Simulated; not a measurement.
A structure drawn as `C=[CH][SnH2][CH3]`, with this starting geometry:

Cartesian coordinates in Å:
```
C 1.051 0.038 1.687
C 0.750 1.071 0.964
Sn -0.363 0.767 -0.797
C -0.876 -1.309 -1.047
H 0.818 -0.991 1.454
H 1.692 0.205 2.642
H 1.011 2.084 1.252
H -1.943 1.650 -0.638
H 0.498 1.422 -2.170
H -1.378 -1.664 -0.200
H 0.161 -1.841 -1.162
H -1.420 -1.432 -1.986
```

Total charge 0; spin multiplicity 1. Sn: def2 effective core potential.

Does it keep its bonds when the program relaxes it at PBE-D4/def2-SVP and then PBE0-D4/def2-TZVP?

Yes, every drawn bond is still there and no new one forms.

Give the relaxed structure. (An estimate is asked.)

Computed: 
Z-matrix (Å, degrees):
```
Sn
C 1 2.129
C 1 2.139 2 108.1
H 1 1.713 2 109.8 3 120.7
H 1 1.713 2 109.8 3 -120.7
C 2 1.328 1 122.4 3 -0.4
H 2 1.088 1 119.0 3 179.7
H 3 1.090 1 110.1 2 60.1
H 3 1.090 1 110.0 2 180.0
H 3 1.090 1 110.1 2 -60.1
H 6 1.087 2 122.3 1 0.0
H 6 1.088 2 122.0 1 -180.0
```
All modes are real.

Atoms count as bonded under 1.1 times the sum of their covalent radii (H–H under 0.85 Å, pairs among N, O and F under 1.55 Å), and a drawn bond as lost past 1.3 times.

Wall-clock times of runs on this molecule (12 atoms): PBE0-D4/def2-SVP single point, 0.75 s; PBE0-D4/def2-TZVP relaxation, 16 s; PBE0-D4/def2-TZVP vibrational analysis, 1.9 min. They ran on 4 threads of Intel Xeon Platinum 8581C. The hosts were shared, and the program was a development build.
